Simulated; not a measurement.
Reaction (ligand exchange at the Si–N bond): `BN([SiH3])[SiH2]C` + `S[SiH2]Cl` → `C[SiH2]S[SiH2]Cl` + `BN[SiH3]`

Gas-phase electronic energies from the program, PBE0-D4/def2-TZVP geometries. CCSD(T)/CBS is the MP2 limit (def2-TZVPP, def2-QZVPP) plus CCSD(T) − MP2 in def2-TZVPP, frozen cores. Functionals use def2-TZVPP. B3LYP here is the variant with VWN-RPA as its local correlation; programs differ in this. One conformer a species, not always the lowest.

```tsv
level	ΔE (kJ/mol)
B3LYP	-18.7
CCSD/CBS(def2)	-16.6
```

Task: What does CCSD(T)/CBS give? (Estimate.)

Result: the program gave: -17.8 kJ/mol. The listed levels differ from it by -0.9, 1.2 kJ/mol.

Largest T1 diagnostic among the species: 0.012.

CCSD(T)/CBS has its own doubt, a few kJ/mol and more with outer-core shells, so smaller differences from it don't rank the levels.

Wall times of runs on species here: PBE0-D4/def2-TZVP vibrational analysis (3 runs), 32 to 90 s each. They ran on 2 to 4 threads of AMD EPYC 7R13 or Arm Neoverse V2 (where recorded), plus one NVIDIA H100 GPU for one of the runs. Some shared hosts and GPUs; development build.
